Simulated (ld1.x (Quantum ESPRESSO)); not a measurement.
Pseudopotential generation for samarium: RRKJ, LDA (PZ), fully relativistic.

Sm (Z = 62), norm-conserving RRKJ (Kleinman–Bylander form), made with ld1.x (Quantum ESPRESSO) 7.5 (LDA (PZ), fully relativistic). Core [Kr], reference 4d10 4f6 5s2 5p6 5d0 6s1.5 6p0.5. Waves: 5s (bound): rc 1.55 bohr; 5p (bound): rc 1.95 bohr; 4d (bound): rc 1.15 bohr; 4f (bound): rc 0.65 bohr. Local part: all-electron potential smoothed inside 0.55 bohr (lloc = -2). Core correction: none. rho0 = 0.02.

Open shells are filled in proportion to 2j + 1 (rel_dist='average').

Occupied shells without a wave of their own: 6p, 6s. They enter only through the test configuration that unscreens the potential.

All-electron outer shells of the reference configuration (LDA (PZ), scalar-relativistic, ld1.x):

```
shell  level (eV)  outermost node (bohr)  outermost maximum (bohr)
   4s     -331.86                   0.30                      0.54
   4p     -247.58                   0.30                      0.56
   4d     -129.33                   0.28                      0.59
   5s      -44.07                   0.69                      1.27
   5p      -23.99                   0.74                      1.43
   6s       -4.12                   1.70                      3.57
   4f       -3.33                      –                      0.61
   5d       -2.35                   0.84                      2.17
   6p       -1.57                   2.05                      4.88
```

**Question.** Is a potential produced?

**Answer.** No. ld1.x (Quantum ESPRESSO) 7.5 stopped with "compute_chi: chi too large beyond r_c": the function χ = (ε − T − V_loc)φ does not vanish beyond the cutoff radius.

The calculation behind this lasted 0.28 s of wall time on one thread (processor not recorded).
